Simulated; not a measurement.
The numbers below are computed, except where a source is named.
Cf III, 96 electrons, occupied as [Rn] 5f8 6d2 (not the ground configuration). Code: a radial shooting solver on a logarithmic mesh with Libxc functionals. Model: scalar-relativistic Kohn-Sham, r2SCAN, spin-unpolarised, spherical densities, finite nucleus; meta-GGA in the generalised Kohn-Sham scheme; Fermi nuclear charge, rms radius 5.84 fm (estimated from 0.836 A^(1/3) + 0.57 fm).

Normalised radial functions P(r) = r R(r), r in bohr:

```
   r/bohr * 5d, o 6s (the largest magnitude, 1.34, reaches the edge; | marks zero, & curves that meet)
0.0005955                             *o
0.0008136                             * o
 0.001103                             * o
 0.001494                             * o
 0.002041                             * o
 0.002767                             *  o
  0.00375                             *  o
 0.005123                             *  o
 0.006943                             *  o
 0.009485                             * o
  0.01285                             o*
  0.01742                           o |*
   0.0238                          o  | *
  0.03225                         o   |   *
  0.04407                          o  |      *
  0.05972                             |o        *
  0.08094                             |    o     *
   0.1106                             |     o *
   0.1499                           *o|
   0.2031                 *   o       |
   0.2775               *        o    |
    0.376                           * |      o
   0.5137                             |           o     *
   0.6962                            o|                          *
   0.9436            o                |                    *
    1.289        o                    |        *
    1.747                o            |  *
    2.368                        o    *
    3.235                            o*
    4.384                             &
    5.989                             &
    8.117                             &
```

5d: eigenvalue -153.97 eV, 2 radial nodes at r = 0.143, 0.385 bohr, <r> = 0.770 bohr, 90 % of the charge inside 1.12 bohr. 6s: eigenvalue -79.148 eV, 5 radial nodes at r = 0.0137, 0.0571, 0.147, 0.322, 0.689 bohr, <r> = 1.28 bohr, 90 % of the charge inside 1.82 bohr.

The run behind this took 0.18 s of wall time on one thread (processor not recorded).
